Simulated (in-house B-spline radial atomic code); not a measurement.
Atomic self-consistent-field run: the uranium ion U²⁺. Computed with an all-electron radial atomic-structure program (B-spline basis): Dirac-Kohn-Sham PBE, spherical fractional occupations, Fermi nucleus of rms radius 5.8571 fm.

Command:
```bash
python run_scf.py task.json out
```
Settings (nuclear radius in fm, mass in u):
```
Z                92
configuration    [Rn] 5f4
hamiltonian      dirac
method           pbe,pbe
spin_polarised   False
nucleus          fermi
rms_radius       5.8571
atomic_mass      238.05079
speed_of_light   137.035999084
```

Output (hartree, bohr):
```
 radial grid: 80 intervals, B-splines of order 8, outer radius 60 bohr

 iter        energy (Eh)    residual
    1      -28055.614950    1.53e+00
    2      -28060.446818    3.74e-01
    3      -28063.948313    8.38e-02
    4      -28064.185656    2.29e-02
    5      -28064.201574    1.49e-02
    6      -28064.207768    4.11e-03
    7      -28064.208033    2.67e-03
    8      -28064.208391    3.34e-04
    9      -28064.208396    7.88e-06
   10      -28064.208396    1.41e-07

 total energy                    -28064.20840
 kinetic                           34314.6795
 electron-nucleus                 -72342.6272
 Hartree                           10442.0426
 exchange-correlation               -478.3033

 first-order corrections (not in the total)
   Gaunt                            42.0662
   retardation                      -4.4371
   frequency dependence             -0.9929
   self-energy                      33.9278
   Uehling                          -8.4562
   Wichmann-Kroll                    0.4502
   recoil                            0.0367

 orbital      occ     eigenvalue          <r>       <r^2>       <1/r>       <r^4>     <1/r^3>       r_max    small
 1s1/2      2.000     -4250.2315    0.0136614 0.000262149      122.42 1.96374e-07           -    0.008131  1.27e-01
 2s1/2      2.000      -794.1136    0.0565545  0.00386067     30.9621 2.66403e-05           -     0.04858  3.00e-02
 2p1/2      2.000      -766.5848     0.045766  0.00265682     30.9486 1.52042e-05           -     0.03464  3.02e-02
 2p3/2      4.000      -625.9549    0.0559924  0.00382161     22.7877 2.87136e-05     35339.1     0.04357  2.55e-02
 3s1/2      2.000      -200.6925     0.147227   0.0249664     11.2706 0.000947235           -      0.1371  1.03e-02
 3p1/2      2.000      -187.9870      0.13824   0.0224081     11.1868 0.000802023           -      0.1268  1.03e-02
 3p3/2      4.000      -155.5872     0.156642   0.0285315     9.03033  0.00127465     8763.24      0.1446  8.89e-03
 3d3/2      4.000      -135.1543     0.135068   0.0214097     8.93375 0.000807031     1559.37      0.1112  8.79e-03
 3d5/2      6.000      -128.5779     0.140503   0.0230393     8.49811  0.00092159     1200.04      0.1159  8.44e-03
 4s1/2      2.000       -51.3638     0.320137    0.115841      4.8309   0.0192421           -      0.3051  3.73e-03
 4p1/2      2.000       -45.6023      0.31834    0.115474     4.72391   0.0195712           -      0.3009  3.64e-03
 4p3/2      4.000       -37.1570     0.354819    0.143017     3.98274   0.0298346     2312.26      0.3354  3.11e-03
 4d3/2      4.000       -27.8972     0.351637    0.142514     3.80241   0.0313596     385.504      0.3232  2.90e-03
 4d5/2      6.000       -26.3433     0.362585     0.15129     3.64958   0.0352447     288.743      0.3331  2.77e-03
 5s1/2      2.000       -11.6470     0.668413    0.499564     2.14077    0.350247           -      0.6347  1.20e-03
 5p1/2      2.000        -9.4072     0.695402    0.543145      2.0297    0.421637           -       0.653  1.10e-03
 5p3/2      4.000        -7.4148     0.774823    0.673936     1.75483    0.650372      542.66      0.7249  9.21e-04
 4f5/2      6.000       -14.1765     0.352072    0.145267     3.38204   0.0377766     71.1512      0.2835  2.43e-03
 4f7/2      8.000       -13.7718     0.357495     0.14963     3.32459   0.0399878     66.5887      0.2878  2.38e-03
 5d3/2      4.000        -4.1238     0.870483    0.861289     1.52962     1.12657     74.3619      0.7846  7.28e-04
 5d5/2      6.000        -3.8295     0.899096    0.918988     1.47205     1.28567     54.8651      0.8083  6.88e-04
 6s1/2      2.000        -2.1221      1.48924       2.478    0.892608     8.83401           -       1.361  2.83e-04
 6p1/2      2.000        -1.4869      1.66978     3.13344    0.786758     14.5786           -        1.49  2.23e-04
 6p3/2      4.000        -1.1734      1.90786     4.09211    0.673712     25.0088     81.6681       1.689  1.71e-04
 5f5/2      1.714        -0.5033      1.52111     2.90606    0.893196     19.7687     5.33824       1.068  2.78e-04
 5f7/2      2.286        -0.4749      1.57435     3.12833    0.865395     23.2567     4.80316       1.091  2.62e-04
```


For the Dirac Hamiltonian the kinetic term is c α·p + (β - 1)c².

The run behind this took 1.8 s of wall time on one thread (processor not recorded).
